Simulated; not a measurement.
Program: an electronic-structure code. Geometries: PBE0-D4/def2-TZVP. ΔE: electronic, gas phase. CBS: MP2 limit from def2 TZ/QZ plus the TZ coupled-cluster correction, frozen cores. DFT in def2-TZVPP. B3LYP here is the variant with VWN-RPA as its local correlation; programs differ in this. def2 core potentials past Kr. For Sb outer-core shells are correlated without core-valence functions, which leaves a few kJ/mol of doubt a bond. Each species was taken in one conformer, which may not be the lowest.

Consider the redistribution: `O=[C](S)[SbH2]` + `[CH3][AlH][SiH2]Cl` → `Cl[SiH2][SbH2]` + `[CH3][AlH][C](=O)S`.

```csv
level,ΔE (kJ/mol),difference from CCSD(T)/CBS
PBE-D4,-38.2,9.4
r2SCAN-D4,-43.8,3.8
PBE0-D4,-42.1,5.5
B3LYP-D4,-43.2,4.4
ωB97X-V,-44.9,2.7
ωB97M-V,-52.2,-4.6
B2PLYP,-45.4,2.2
PBE,-37.9,9.7
r2SCAN,-43.7,3.9
PBE0,-41.8,5.8
B3LYP,-42.7,4.9
HF/def2-TZVPP,-47.9,-0.3
MP2/def2-TZVPP,-49.1,-1.5
SCS-MP2/def2-TZVPP,-46.1,1.5
CCSD/def2-TZVPP,-44.7,2.9
CCSD(T)/def2-TZVPP,-43.8,3.8
HF/def2-QZVPP,-48.2,-0.6
MP2/def2-QZVPP,-51.4,-3.8
SCS-MP2/def2-QZVPP,-48.4,-0.8
HF/CBS(def2),-48.3,-0.7
MP2/CBS(def2),-52.9,-5.3
CCSD/CBS(def2),-48.5,-0.9
CCSD(T)/CBS,-47.6,0
```

Largest T1 diagnostic among the species: 0.017.

From PBE to PBE0 (25 % exact exchange), in def2-TZVPP and without D4, ΔE moves by −3.9 kJ/mol.

CCSD(T)/CBS has its own doubt, a few kJ/mol and more with outer-core shells, so smaller differences from it don't rank the levels.

Wall-clock times of runs on species here (7 to 10 atoms): PBE-D4/def2-TZVPP single point (4 runs), 2.5 to 7 s each on 2 to 4 threads; PBE0-D4/def2-TZVP vibrational analysis (3 runs), 1.9 to 5.8 min each on 2 threads. They ran on various AMD EPYC and Arm Neoverse processors. The hosts were shared with other jobs. The program was a development build.
